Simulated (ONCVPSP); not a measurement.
**Scattering properties, ONCV potential for promethium**

- Element: promethium (Pm)
- Generator: ONCVPSP 4.0.1
- Type: optimised norm-conserving Vanderbilt (ONCV)
- Functional: PBE
- Relativity: scalar-relativistic
- Frozen core: [Kr] 4d10
- Valence charge: 15
- Reference configuration: 4f5 5s2 5p6 6s1 (charge +1)
- Partial waves: 5s+6s: rc 1.95 bohr, ncon 4, nbas 7, qcut 4.8 1/bohr, 2 projectors; 5p: rc 1.65 bohr, ncon 3, nbas 7, qcut 4.8 1/bohr, 2 projectors, debl 2.3 Ha; d scattering state at 0.11 Ha: rc 2.00 bohr, ncon 3, nbas 6, qcut 4.2 1/bohr, 2 projectors, debl 2.6 Ha; 4f: rc 1.20 bohr, ncon 4, nbas 8, qcut 14.5 1/bohr, local
- Local potential: the f channel
- Core correction: Teter function, fcfact 4.75, rcfact 1.05

In the d channel the program set the typed energies aside and used 0.050, 2.650 Ha.

The phase is arctan(r·R′/R) of the radial function R(r), unwrapped; energies in Ha, scanned from -3 to 5 Ha. A pole is an energy at which the radial function vanishes at the test radius. The pseudo phase is shifted by a multiple of π to meet the all-electron one at the reference energy, and phase errors are pseudo minus all-electron; the curves can meet again beyond the range given. Levels narrower than the energy grid can be missing from the lists of poles.

Task: For each channel, where are the poles, and over which energies does the pseudopotential scatter like the atom?

Result:

| channel | radius (bohr) | reference energy (Ha) | poles, all-electron | poles, pseudo | unbroken range about the reference energy with phases within 0.05 rad | phase error 1 Ha above the reference energy (rad) |
| --- | --- | --- | --- | --- | --- | --- |
| s | 1.98 | -0.31 | -1.10 | -1.10, 4.78 | below 4.5 | -0.001 |
| p | 1.67 | -1.06 | 1.33 | 1.33 | below 4.8 | +0.000 |
| d | 2.03 | 0.05 | 1.58 | 1.57 | below 4.2 | -0.001 |
| f | 1.22 | -0.30 | 0.90 | 1.04 | -1.1 to 1.6 | +0.020 |

Note: ghosts flagged at negative energy: s at -471.8 eV, p at -145.4 eV; GHOST(+) flagged for d at 60.2 eV. A true bound ghost makes a file unfit for plane-wave use.

Phases in the f channel:

| E (Ha) | all-electron | pseudo |
| --- | --- | --- |
| -2.98 | 1.022 | 1.055 |
| -2.76 | 0.979 | 1.016 |
| -2.54 | 0.927 | 0.968 |
| -2.32 | 0.861 | 0.907 |
| -2.10 | 0.776 | 0.827 |
| -1.88 | 0.662 | 0.721 |
| -1.66 | 0.509 | 0.573 |
| -1.44 | 0.298 | 0.365 |
| -1.22 | 0.020 | 0.081 |
| -1.00 | -0.306 | -0.265 |
| -0.78 | -0.623 | -0.605 |
| -0.56 | -0.884 | -0.880 |
| -0.34 | -1.079 | -1.079 |
| -0.12 | -1.224 | -1.222 |
| 0.10 | -1.332 | -1.327 |
| 0.32 | -1.416 | -1.405 |
| 0.54 | -1.483 | -1.468 |
| 0.76 | -1.540 | -1.518 |
| 0.98 | -1.589 | -1.560 |
| 1.20 | -1.632 | -1.596 |
| 1.42 | -1.672 | -1.628 |
| 1.64 | -1.710 | -1.657 |
| 1.86 | -1.747 | -1.684 |
| 2.08 | -1.784 | -1.709 |
| 2.30 | -1.823 | -1.732 |
| 2.52 | -1.863 | -1.756 |
| 2.74 | -1.906 | -1.779 |
| 2.96 | -1.954 | -1.802 |
| 3.18 | -2.007 | -1.826 |
| 3.40 | -2.070 | -1.850 |
| 3.62 | -2.143 | -1.876 |
| 3.84 | -2.230 | -1.903 |
| 4.06 | -2.337 | -1.932 |
| 4.28 | -2.469 | -1.964 |
| 4.50 | -2.631 | -1.998 |
| 4.72 | -2.824 | -2.037 |
| 4.94 | -3.043 | -2.080 |

The ONCVPSP run behind this took 7.3 s of wall time on one thread (processor not recorded).
